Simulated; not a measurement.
Reactions of `CC(C)(C)F`.

Calculated with an electronic-structure code (gas phase, PBE0-D4/def2-TZVP geometries, no zero-point term in ΔE). CCSD(T)/CBS is the MP2 limit (def2-TZVPP, def2-QZVPP) plus CCSD(T) − MP2 in def2-TZVPP, frozen cores. This one scheme is used for every species. DFT in def2-TZVPP. Triplets are unrestricted, without spin–orbit coupling. def2 core potentials past Kr. For Ge, In, Mg, Sn outer-core shells are correlated without core-valence functions, which leaves a few kJ/mol of doubt a bond. Scalar relativity is left out up to krypton. Each species was taken in one conformer, which may not be the lowest.

```csv
reaction,CCSD(T)/CBS(def2) (kcal/mol)
`CC(C)(C)F` + `[NH2][Sn]([Cl])([Cl])[Cl]` → `CC(C)(C)[NH][Sn]([Cl])([Cl])[Cl]` + H–F,-2.1
`CC(C)(C)F` → `CC(C)F` + `[CH2]` (triplet),?
`CC(C)(C)F` + H₂S → `CC(C)(F)S` + CH₄,?
`CC(C)(C)F` + `F[SiH](S)S` → `CS[SiH](F)S` + `CC(C)F`,6.7
`CC(C)(C)F` + `[SH][Mg][SH]` → `C[S][Mg][SH]` + `CC(C)F`,12.2
`CC(C)(C)F` + `[NH2][InH2]` → `CC(C)(C)[NH][InH2]` + H–F,0.0
`CC(C)(C)F` + H₂ → `CC(C)F` + CH₄,-11.6
`CC(C)(C)F` → `CC(C)CF`,7.8
`CC(C)(C)F` + `[OH][Ge]([OH])([F])[Cl]` → `C[O][Ge]([OH])([F])[Cl]` + `CC(C)F`,17.6
`CC(C)(C)F` → `CCCCF`,?
```

(1) Fill in the missing values. (An estimate is asked.)

Largest T1 diagnostic: 0.016, for `[NH2][InH2]`.

Results:

(1) The calculation gave: `CC(C)(C)F` → `CC(C)F` + `[CH2]` (triplet): +108.7 kcal/mol; `CC(C)(C)F` + H₂S → `CC(C)(F)S` + CH₄: +4.8 kcal/mol; `CC(C)(C)F` → `CCCCF`: +9.0 kcal/mol.

Wall-clock times of runs on species here (2 to 19 atoms): PBE0-D4/def2-TZVPP single point (20 runs), 0.05 to 10 s each on 2 to 6 threads, plus one NVIDIA H100 GPU for 2 of the runs; PBE0-D4/def2-TZVP vibrational analysis (14 runs), 0.15 s to 8.9 min each on 2 to 4 threads. They ran on various AMD EPYC and Arm Neoverse processors (where recorded). Some hosts and some GPUs were shared with other jobs. The program was a development build.
